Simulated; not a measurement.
CH₄Cl₂FInO (SMILES CO.[F][In]([Cl])[Cl]), singlet, at a GFN2-xTB geometry (such geometries of metal compounds can be far from the true shape) (core potentials on In); PBE/def2-TZVPPD run with an electronic-structure code.

Here is a job for the program.
Input:
```yaml
crystal:
  periodic: [false, false, false]
  atoms:
    - {symbol: In, position_ang: [0.09545857, -0.00999119, 0.36772812]}
    - {symbol: F, position_ang: [0.53305338, 1.94709160, 0.57003114]}
    - {symbol: Cl, position_ang: [1.86021401, -1.43213107, 0.65554626]}
    - {symbol: Cl, position_ang: [-2.14385698, -0.49588013, 0.50398327]}
    - {symbol: C, position_ang: [-0.77006871, 0.87374980, -2.81367828]}
    - {symbol: O, position_ang: [0.31580314, 0.77342178, -1.90013234]}
    - {symbol: H, position_ang: [-1.61745692, 1.40872911, -2.37767889]}
    - {symbol: H, position_ang: [-1.07650502, -0.14291888, -3.05758027]}
    - {symbol: H, position_ang: [-0.43795615, 1.38167967, -3.72336249]}
    - {symbol: H, position_ang: [0.57288505, 1.66457089, -1.61921038]}
basis:
  gaussian:
    orbitals: def2-TZVPPD.json
hamiltonian:
  xc: pbe
```
The basis file holds def2-TZVPPD in the JSON format of the Basis Set Exchange.

### Question
What does the program print? Leave out banner, timings and long lists.

### Answer

```
Functional definition: PBE
1870 factors; their error is unknown
mean field evaluation 1: about -36065.8223 eV, gradient 7.6e1 eV
mean field evaluation 2: about -36006.4216 eV, gradient 1.9e2 eV
mean field evaluation 4: about -36076.0692 eV, gradient 1.4e1 eV
mean field evaluation 8: about -36076.3992 eV, gradient 2.4e-1 eV
mean field evaluation 16: about -36076.3689 eV, gradient 8.6e-4 eV
mean field -36076.36887403 eV, -1325.7821026794 hartree, gradient 5.3e-5 eV, S^2 0.000000; 0 other end points of the search recorded, 0 dependent functions left out
reference -36076.36895219 eV, -1325.7821055519 hartree; 41, 41 occupied and 302, 302 virtual orbitals, 1870 factors
Total energy: -36076.36895219 eV, -1325.7821055519 hartree
```
